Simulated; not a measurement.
Program: an electronic-structure code. Geometries: PBE0-D4/def2-TZVP. ΔE: electronic, gas phase. CCSD(T)/CBS is the MP2 limit (def2-TZVPP, def2-QZVPP) plus CCSD(T) − MP2 in def2-TZVPP, frozen cores. DFT in def2-TZVPP. For Ga outer-core shells are correlated without core-valence functions, which leaves a few kJ/mol of doubt a bond. Scalar relativity is left out up to krypton. One conformer a species, not always the lowest.

`F[CH2][GaH][F]` + `CCN` → `CCNCF` + `[F][GaH2]`  (substitution at a C–Ga bond)

```csv
species,B97M-V energy (Eh)
`F[CH2][GaH][F]`,-2164.13511
`CCN`,-135.21716
`CCNCF`,-273.79160
`[F][GaH2]`,-2025.56598
```

**Question.** Work out ΔE.

**Answer.** ΔE = (-273.79160) + (-2025.56598) − (-2164.13511) − (-135.21716) = -0.00531 Eh = -13.9 kJ/mol. CCSD(T)/CBS gives -2.8 kJ/mol.

Largest T1 diagnostic among the species: 0.014.

Leaving LDA and LC-ωPBE aside and taking each functional with its dispersion term where it has one, the values, not all of them listed here, spread over 9.2 kJ/mol, from B97M-V to BLYP-D4. LDA lies −15.4 kJ/mol from PBE without D4. At CCSD(T), def2-SVP lies −20.7 kJ/mol from the extrapolated value and def2-TZVPP −4.6 kJ/mol. From BLYP to BHLYP (50 % exact exchange), in def2-TZVPP and without D4, ΔE moves by −8.9 kJ/mol.

Wall-clock times of runs on species here (4 to 13 atoms): BLYP-D4/def2-TZVPP single point (4 runs), 0.95 to 2.4 s each; PBE0-D4/def2-TZVP vibrational analysis (4 runs), 27 s to 2.1 min each. They ran on 2 to 4 threads of Arm Neoverse V1 (where recorded). Some hosts were shared, and the program was a development build.
